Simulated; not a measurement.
Species: Tb IV. Configuration: [Xe] 4f(5/2: 6, 7/2: 1) 6s1 (not the ground configuration).

Calculated with a radial shooting solver on a logarithmic mesh with Libxc functionals: Dirac Kohn-Sham, PBE, spin-unpolarised, spherical densities, finite nucleus; Fermi nuclear charge, rms radius 5.06 fm.

Energy parts (eV):
part                      energy
total                 -318806.07
kinetic                348638.01
electron-nucleus      -782184.48
Hartree                121695.81
exchange-correlation    -6955.40

Orbitals (lengths in bohr, moments of r in powers of bohr; r(max) is where P^2 peaks):
| orbital | occ. | eigenvalue (eV) | <r> | r(max) |
|---|---|---|---|---|
| 1s1/2 | 2 | -51837.80 | 0.02151 | 0.01364 |
| 2s1/2 | 2 | -8625.381 | 0.09097 | 0.07767 |
| 2p1/2 | 2 | -8199.174 | 0.07590 | 0.05859 |
| 2p3/2 | 4 | -7452.720 | 0.08285 | 0.06452 |
| 3s1/2 | 2 | -1948.610 | 0.2390 | 0.2200 |
| 3p1/2 | 2 | -1763.182 | 0.2286 | 0.2073 |
| 3p3/2 | 4 | -1609.132 | 0.2418 | 0.2198 |
| 3d3/2 | 4 | -1289.480 | 0.2141 | 0.1744 |
| 3d5/2 | 6 | -1255.886 | 0.2182 | 0.1779 |
| 4s1/2 | 2 | -421.3761 | 0.5401 | 0.5047 |
| 4p1/2 | 2 | -348.5980 | 0.5509 | 0.5083 |
| 4p3/2 | 4 | -314.0132 | 0.5805 | 0.5347 |
| 4d3/2 | 4 | -193.9829 | 0.6125 | 0.5405 |
| 4d5/2 | 6 | -187.6822 | 0.6229 | 0.5490 |
| 4f5/2 | 6 | -44.9051 | 0.7804 | 0.5415 |
| 4f7/2 | 1 | -43.9951 | 0.7893 | 0.5461 |
| 5s1/2 | 2 | -83.4194 | 1.274 | 1.157 |
| 5p1/2 | 2 | -62.4734 | 1.403 | 1.249 |
| 5p3/2 | 4 | -57.2362 | 1.484 | 1.320 |
| 6s1/2 | 1 | -25.2017 | 2.968 | 2.745 |

The highest occupied level is 6s1/2 at -25.202 eV. Summed over all electrons, <r^2> = 41.67 bohr^2, which gives a Langevin (diamagnetic) susceptibility term of -33 x 10^-6 cm^3/mol.

The calculation behind this took 0.12 s (wall time) on one thread (processor not recorded).
